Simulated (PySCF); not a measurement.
Isomers of C9H10O2, mass 150.068 u with the commonest isotopes. Level of theory: PBE0/pcSseg-1 in PySCF (dipole) on a GFN2-xTB geometry, gas phase. One conformer each, none proved a minimum here; rigid rotors.

Task: Order these by rotational constant C, smallest first.
A. `[CH2:1]=[CH:2][C:3]1=[CH:4][C:5]([C:6](=[O:7])[O:8][CH3:9])=[CH:10][CH2:11]1` with C1–C2–C3–C4 180°, C4–C5–C6–O7 180°, C5–C6–O8–C9 180°
B. `[O:1]=[CH:2][c:3]1[cH:4][cH:5][c:6]([CH:7]2[CH2:8][CH2:9][CH2:10]2)[o:11]1` with O1–C2–C3–C4 0°, C5–C6–C7–C8 129°, C6–C7–C8–C9 133°, C7–C8–C9–C10 -13°, C8–C9–C10–C7 13°, C6–C7–C10–C9 -133°
C. `[CH3:1][O:2][C:3](=[O:4])[c:5]1[cH:6][cH:7][c:8]([CH3:9])[cH:10][cH:11]1` with C1–O2–C3–O4 0°, O2–C3–C5–C6 180°
D. `[O:1]=[CH:2][O:3][CH2:4][C@@H:5]1[CH2:6][C:7]12[CH:8]=[CH:9][CH:10]=[CH:11]2` with O1–C2–O3–C4 1°, C2–O3–C4–C5 90°, O3–C4–C5–C6 -91°
E. `[CH2:1]=[CH:2][C@@H:3]1[CH:4]=[CH:5][CH:6]=[C:7]1[O:8][C:9]([CH3:10])=[O:11]` with C1–C2–C3–C4 -129°, C6–C7–O8–C9 151°, C7–O8–C9–C10 177°

Result: A (469.9 MHz), C (502.8 MHz), B (538.9 MHz), D (570.1 MHz), E (685.7 MHz).

Task: Order these by radius of gyration √(Σ m r²/M), smallest first.
A. `[CH3:1][O:2][C:3](=[O:4])[c:5]1[cH:6][cH:7][c:8]([CH3:9])[cH:10][cH:11]1` with C1–O2–C3–O4 0°, O2–C3–C5–C6 180°
B. `[CH3:1][O:2][C:3](=[O:4])[c:5]1[cH:6][cH:7][cH:8][c:9]([CH3:10])[cH:11]1` with C1–O2–C3–O4 0°, O2–C3–C5–C6 0°
C. `[CH2:1]=[CH:2][C:3]1=[CH:4][C:5]([C:6](=[O:7])[O:8][CH3:9])=[CH:10][CH2:11]1` with C1–C2–C3–C4 180°, C4–C5–C6–O7 180°, C5–C6–O8–C9 180°
D. `[CH2:1]=[CH:2][C@@H:3]1[CH:4]=[CH:5][CH:6]=[C:7]1[O:8][C:9]([CH3:10])=[O:11]` with C1–C2–C3–C4 -129°, C6–C7–O8–C9 151°, C7–O8–C9–C10 177°
E. `[O:1]=[C:2]1[CH2:3][CH2:4][C@@H:5]([c:6]2[cH:7][cH:8][cH:9][o:10]2)[CH2:11]1` with C4–C5–C6–C7 85°, O1–C2–C3–C4 -172°, C2–C3–C4–C5 -29°, C3–C4–C5–C6 -82°, C4–C5–C11–C2 -32°
F. `[O:1]=[CH:2][c:3]1[cH:4][cH:5][c:6]([CH:7]2[CH2:8][CH2:9][CH2:10]2)[o:11]1` with O1–C2–C3–C4 0°, C5–C6–C7–C8 129°, C6–C7–C8–C9 133°, C7–C8–C9–C10 -13°, C8–C9–C10–C7 13°, C6–C7–C10–C9 -133°

Result: D (2.287 Å), E (2.310 Å), B (2.523 Å), F (2.552 Å), A (2.592 Å), C (2.681 Å).

Task: Order these by out-of-plane moment Σ m c² = (Ia + Ib − Ic)/2, smallest first.
A. `[O:1]=[C:2]1[CH2:3][CH2:4][C@@H:5]([c:6]2[cH:7][cH:8][cH:9][o:10]2)[CH2:11]1` with C4–C5–C6–C7 85°, O1–C2–C3–C4 -172°, C2–C3–C4–C5 -29°, C3–C4–C5–C6 -82°, C4–C5–C11–C2 -32°
B. `[CH3:1][O:2][C:3](=[O:4])[c:5]1[cH:6][cH:7][c:8]([CH3:9])[cH:10][cH:11]1` with C1–O2–C3–O4 0°, O2–C3–C5–C6 180°
C. `[CH2:1]=[CH:2][C@@H:3]1[CH:4]=[CH:5][CH:6]=[C:7]1[O:8][C:9]([CH3:10])=[O:11]` with C1–C2–C3–C4 -129°, C6–C7–O8–C9 151°, C7–O8–C9–C10 177°
D. `[O:1]=[CH:2][O:3][CH2:4][C@@H:5]1[CH2:6][C:7]12[CH:8]=[CH:9][CH:10]=[CH:11]2` with O1–C2–O3–C4 1°, C2–O3–C4–C5 90°, O3–C4–C5–C6 -91°
E. `[O:1]=[CH:2][c:3]1[cH:4][cH:5][c:6]([CH:7]2[CH2:8][CH2:9][CH2:10]2)[o:11]1` with O1–C2–C3–C4 0°, C5–C6–C7–C8 129°, C6–C7–C8–C9 133°, C7–C8–C9–C10 -13°, C8–C9–C10–C7 13°, C6–C7–C10–C9 -133°
F. `[CH2:1]=[CH:2][CH2:3][O:4][c:5]1[cH:6][cH:7][c:8]([OH:9])[cH:10][cH:11]1` with C1–C2–C3–O4 -148°, C2–C3–O4–C5 70°, C3–O4–C5–C6 0°, C7–C8–O9–H 1°

Result: B (3.15 u·Å²), F (21.30 u·Å²), E (39.58 u·Å²), C (47.77 u·Å²), A (65.30 u·Å²), D (72.09 u·Å²).

```tsv
SMILES	point group	Ia (u·Å²)	Ib (u·Å²)	Ic (u·Å²)	κ	μa (D)	μb (D)	μc (D)
COC(=O)c1ccc(C)cc1	–	146.71	864.64	1005.06	-0.94	1.28	1.88	0.05
C=C[C@@H]1C=CC=C1OC(C)=O	C1	289.93	542.61	737.01	-0.54	0.40	0.81	1.38
C=CCOc1ccc(O)cc1	C1	192.94	836.95	987.28	-0.91	1.37	2.08	0.60
O=C1CC[C@@H](c2ccco2)C1	C1	207.60	658.60	735.59	-0.91	1.64	1.89	0.25
O=Cc1ccc(C2CCC2)o1	Cs	179.14	837.76	937.74	-0.94	4.34	1.38	0.00
O=COC[C@@H]1CC12C=CC=C2	C1	159.20	871.50	886.52	-0.99	0.04	1.18	1.15
C=CC1=CC(C(=O)OC)=CC1	Cs	161.32	920.49	1075.54	-0.94	1.07	1.09	0.00
COC(=O)c1cccc(C)c1	–	193.44	765.33	952.48	-0.88	0.61	1.61	0.05
```

Run times: 8 timed runs behind this (PBE0/pcSseg-1 NMR shielding; inputs of 21 atoms) needed 36 to 77 s of wall time each (median 54 s), on one thread of Arm Neoverse V1 (where recorded). Some hosts were shared, so the times are rough.
